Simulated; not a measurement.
Total energies of H2Te2 (Te2H2) from the program at PBE-D4/def2-TZVP, gas phase (1 Eh = 27.2114 eV = 2625.5 kJ/mol). The reference geometry is relaxed at r2SCAN-D4/def2-TZVP.

```xyz
4

Te   -0.4776    0.4119    1.3322
Te    1.3249    0.0177   -0.6458
H    -1.6501    1.0827    0.3586
H     0.8028   -1.5123   -1.0449
```

```
                 state                        geometry  energy (Eh)
      charge 0 singlet                       reference   -537.25317
      charge 1 doublet                       reference   -536.94396
      charge 1 doublet  relaxed at r2SCAN-D4/def2-TZVP   -536.96595
free Te atom (triplet)                               –   -267.97310
 free H atom (doublet)                               –     -0.49962
```

In the def2 sets Te takes a core potential; there is no spin–orbit coupling.

(1) Work out the vertical ionisation energy to the doublet.

(2) How much does the charge 1 doublet relax, and what is the adiabatic ionisation energy?

(3) What is the binding energy per atom against free atoms?

(1) E(charge 1 doublet) − E(charge 0 singlet) = -536.94396 − (-537.25317) = 0.30921 Eh = 8.41 eV. For comparison, −ε of the highest occupied level is 5.63 eV at this level, 2.78 eV less.

(2) Relaxation: -536.94396 − (-536.96595) = 0.02199 Eh = 0.60 eV. Adiabatic ionisation energy: 0.28722 Eh = 7.82 eV, without zero-point energy. 

(3) Atoms: 2 × (-267.97310) + 2 × (-0.49962) = -536.94544 Eh. Binding: -536.94544 − (-537.25317) = 0.30773 Eh = 8.37 eV, or 2.09 eV for each of 4 atoms (no zero-point energy, no counterpoise term).

At PBE-D4/def2-TZVP the gap within one spin of the charge 1 doublet nearly closes, so an electron or hole may be smeared out by delocalisation error.

Run times: 3 timed runs behind this (PBE-D4/def2-TZVP single point; inputs of 4 atoms) took 2.8 to 5.5 s of wall time each, on 4 threads of Intel Xeon at 2.5 GHz. Launch command: `dft run in.yaml --threads 4 --pin off --events-out ev --progress --plain --max-ram 3916MiB`. The hosts were shared, so the times are rough. The program was a development build.
